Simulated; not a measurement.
C5H8O2 can be A, `O=C1CCCCO1`, or B, `C=CC(=O)OCC`.

Isolated molecules relaxed with PBE0-D4/def2-TZVP; ΔE leaves out vibrations. CBS: MP2 limit from def2 TZ/QZ plus the TZ coupled-cluster correction, frozen cores. DFT in def2-TZVPP. B3LYP here is the variant with VWN-RPA as its local correlation; programs differ in this. Each species was taken in one conformer, which may not be the lowest.

(1) Which is lower in electronic energy at CCSD(T)/CBS, and by how much? (Estimate.)

(2) Give E(B) − E(A) in kJ/mol with ωB97M-V, PBE-D4, B3LYP, CCSD/def2-TZVPP, MP2/def2-TZVPP, B3LYP-D4, r2SCAN-D4. (Estimate.)

Largest T1 diagnostic: 0.014.

## Answers

(1) The calculation gave: A, by 52.5 kJ/mol.

(2) Computed: ωB97M-V 57.1, PBE-D4 57.0, B3LYP 36.4, CCSD/def2-TZVPP 54.1, MP2/def2-TZVPP 59.9, B3LYP-D4 42.7, r2SCAN-D4 54.8. None reverses the order clearly.

From PBE to PBE0 (25 % exact exchange), in def2-TZVPP and without D4, E(B) − E(A) moves by +12.5 kJ/mol. In def2-TZVPP, CCSD(T) changes the Hartree–Fock value by +13.0 kJ/mol (the triples alone add −2.4 kJ/mol) and MP2 changes it by +21.1 kJ/mol.

Wall times of runs on species here (15 atoms): PBE0-D4/def2-TZVPP single point (2 runs), 2.4 to 3.2 s each; PBE0-D4/def2-TZVP vibrational analysis, 2.1 min. They ran on one NVIDIA H100 GPU, with 2 threads of AMD EPYC 7R13. The hosts and some GPUs were shared with other jobs. The program was a development build.
